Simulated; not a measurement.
Reactions of `CSC#[C][AlH2]`.

Gas-phase electronic energies from the program, PBE0-D4/def2-TZVP geometries. CCSD(T)/CBS is the MP2 limit (def2-TZVPP, def2-QZVPP) plus CCSD(T) − MP2 in def2-TZVPP, frozen cores. This one scheme is used for every species. Double bonds are as drawn, so ΔE can hold a change between cis and trans. Functionals use def2-TZVPP. One conformer a species, not always the lowest. Close contacts that the SMILES don't draw, and that count in the energies: Cl···Al 2.57 Å in `O[Si](F)([AlH2])CCl`.

```tsv
reaction	B2PLYP (kJ/mol)	r2SCAN-D4 (kJ/mol)
`CSC#[C][AlH2]` + `NCS` → `[AlH2][NH]CS` + `C#CSC`	-31	-28
`CSC#[C][AlH2]` + `N[SiH2]F` → `F[SiH2][NH][AlH2]` + `C#CSC`	-27	-23
`CSC#[C][AlH2]` + `O/C=N/[SiH3]` → `[AlH2][O]/C=N\[SiH3]` + `C#CSC`	-42	-34
`CSC#[C][AlH2]` + `O[SiH](F)CCl` → `O[Si](F)([AlH2])CCl` + `C#CSC`	81	74
`CSC#[C][AlH2]` + `CNC` → `C[N](C)[AlH2]` + `C#CSC`	-20	-17
`CSC#[C][AlH2]` + `N[SiH2][SiH3]` → `[AlH2][NH][SiH2][SiH3]` + `C#CSC`	-31	-28
```

(1) Give the CCSD(T)/CBS values in the same order. (Best estimate.)

Largest T1 diagnostic: 0.015, for `[AlH2][O]/C=N\[SiH3]`.

Results:

(1) The program gave: -32, -31, -44, 71, -23, -35 kJ/mol.

Wall times of runs on species here (7 to 12 atoms): PBE0-D4/def2-TZVPP single point (14 runs), 1.8 to 7.5 s each; PBE0-D4/def2-TZVP vibrational analysis (10 runs), 43 s to 5.2 min each. They ran on 2 to 4 threads of various AMD EPYC and Arm Neoverse processors (where recorded). Some hosts were shared, and the program was a development build.
